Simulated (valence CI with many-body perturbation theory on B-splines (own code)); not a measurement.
Level structure of Bh LVIII

Computed by configuration interaction combined with many-body perturbation theory (CI+MBPT): four valence electrons over a frozen Dirac-Fock core [Kr] 4d10, a basis of 8 s, 8 p, 9 d, 9 f, 6 g, 3 h, 2 i functions for each j, with the one-electron correlation potential Σ1, the two-electron term Σ2, the three-electron term Σ3, Breit, model QED; selected CI, second order for the rest (own B-spline code, finite nucleus).

The last digits are not significant, and no measured levels were compared; by estimate large intervals hold to a few tenths of a per cent, small ones and those within an open d or f shell to about a per cent. Core correlation moves these levels by up to 15000 cm⁻¹, and in measured spectra 5 to 20 % of such shifts remained as error; rates that hang on mixing are uncertain with them. Only levels of the ground parity were solved; by the run's estimate the other parity begins above the list, which can be wrong where configurations are misplaced. The start configuration was taken from a lighter ion of the sequence.

Levels 46 to 64 of 64, with energies above the lowest level, (4f5/2^4) J=4. "Leading %" is the weight of the configuration and term that name the level; weights of strongly mixed levels are sums over their largest components and can fall short. In the jj column 3d3/2^4 stands for four electrons in 3d with j = 3/2. Lifetimes count E1, E2, E3, M1 and M2 decay at the calculated energies, and are blank where another channel may lead or the interval is too uncertain; long ones can be off by a factor of two.

```
No.  Configuration  Term  J  E (cm⁻¹)  Leading %  Second component  Lifetime              Leading jj
 46            4f4    5D  2    668450         52       17 % 4f4 1D   1.80 μs  4f5/2^2 4f7/2^2 (95 %)
 47            4f4    3H  5    670150         33       18 % 4f4 3G            4f5/2^2 4f7/2^2 (91 %)
 48            4f4    3G  4    673690         52       24 % 4f4 3H   4.34 μs  4f5/2^2 4f7/2^2 (98 %)
 49            4f4    3F  3    675190         44       30 % 4f4 3G            4f5/2^2 4f7/2^2 (94 %)
 50            4f4    3G  3    678570         29       24 % 4f4 5D            4f5/2^2 4f7/2^2 (95 %)
 51            4f4    1L  8    682210         53       44 % 4f4 3K   15.1 μs  4f5/2^2 4f7/2^2 (99 %)
 52            4f4    5D  0    692530         58       28 % 4f4 1S   1.12 μs  4f5/2^2 4f7/2^2 (96 %)
 53            4f4    3K  7    695520         55       42 % 4f4 3I            4f5/2^2 4f7/2^2 (99 %)
 54            4f4    3H  5    721440         42       21 % 4f4 3I            4f5/2^2 4f7/2^2 (93 %)
 55            4f4    3G  3    726300         38       25 % 4f4 3D   2.47 μs  4f5/2^2 4f7/2^2 (95 %)
 56            4f4    1I  6    726530         48       30 % 4f4 3I   15.6 μs  4f5/2^2 4f7/2^2 (96 %)
 57            4f4    3G  4    735340         31       26 % 4f4 3F   4.76 μs  4f5/2^2 4f7/2^2 (95 %)
 58            4f4    3P  2    739170         34       27 % 4f4 3F            4f5/2^2 4f7/2^2 (93 %)
 59            4f4    3P  1    753910         46       39 % 4f4 3D   2.17 μs  4f5/2^2 4f7/2^2 (94 %)
 60            4f4    3H  4    787580         40       21 % 4f4 1G   2.17 μs  4f5/2^2 4f7/2^2 (86 %)
 61            4f4    3K  7    792990         46       42 % 4f4 5I    940 ns    4f5/2 4f7/2^3 (97 %)
 62            4f4    3F  2    802220         51       29 % 4f4 3P   1.62 μs  4f5/2^2 4f7/2^2 (86 %)
 63            4f4    5I  8    811110         47       24 % 4f4 1L   1.33 μs    4f5/2 4f7/2^3 (95 %)
 64            4f4    3H  6    815870         64       13 % 4f4 1I            4f5/2^2 4f7/2^2 (83 %)
```

Where two levels of one J and parity lie close, their mixing, g and order are uncertain.

Time and hardware: the calculation behind this needed 3.3 min (wall time) on one thread of Intel Xeon 6975P-C (Granite Rapids). The host was shared with other jobs, which can slow a run.
